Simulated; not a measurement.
Species: Lv. Configuration: [Rn] 5f14 6d10 7s2 7p4 (a chosen configuration; the ground configuration is not known). Calculated with a radial shooting solver on a logarithmic mesh with Libxc functionals: scalar-relativistic Kohn-Sham, PBE, spin-polarised, spherical densities, point nucleus; open shells are filled with parallel spins first (spin-orbit coupling, left out, can overturn this in heavy ions).

Radial electron density D(r) = 4 pi r^2 rho(r):

| r (bohr) | D(r) (e/bohr) | spin D(r) |
|---|---|---|
| 0.001131 | 100.7 | -0.000176 |
| 0.001558 | 127.0 | -0.000187 |
| 0.002146 | 154.1 | -0.000147 |
| 0.002955 | 177.0 | 0.0000146 |
| 0.00407 | 189.4 | 0.000434 |
| 0.005604 | 185.9 | 0.00136 |
| 0.007718 | 168.7 | 0.00315 |
| 0.01063 | 153.5 | 0.00614 |
| 0.01464 | 165.5 | 0.00991 |
| 0.02016 | 210.8 | 0.0120 |
| 0.02776 | 246.3 | 0.00810 |
| 0.03823 | 223.8 | -0.00103 |
| 0.05264 | 194.0 | -0.00000914 |
| 0.07192 | 230.8 | 0.0161 |
| 0.09904 | 234.4 | 0.0102 |
| 0.1364 | 172.8 | 0.00177 |
| 0.1878 | 191.6 | 0.0320 |
| 0.2587 | 150.7 | -0.000557 |
| 0.3562 | 82.39 | 0.0529 |
| 0.4906 | 83.46 | 0.0111 |
| 0.6756 | 53.14 | 0.0680 |
| 0.9303 | 29.82 | 0.135 |
| 1.281 | 17.36 | -0.0601 |
| 1.764 | 8.110 | 0.436 |
| 2.43 | 3.511 | 0.907 |
| 3.346 | 1.438 | 0.628 |
| 4.608 | 0.4114 | 0.191 |
| 6.346 | 0.06161 | 0.0249 |
| 8.739 | 0.003681 | 0.00105 |

D(r) has 5 maxima, at r = 0.00448, 0.0289, 0.0858, 0.200, 0.460 bohr, and minima at 0.0112, 0.0518, 0.145, 0.380 bohr, inside which lie 1.76, 10.38, 30.13, 62.93 electrons.

Cost: the run behind this took 0.41 s of wall time on one thread of Arm Neoverse V2. The host was shared, so the time is rough.
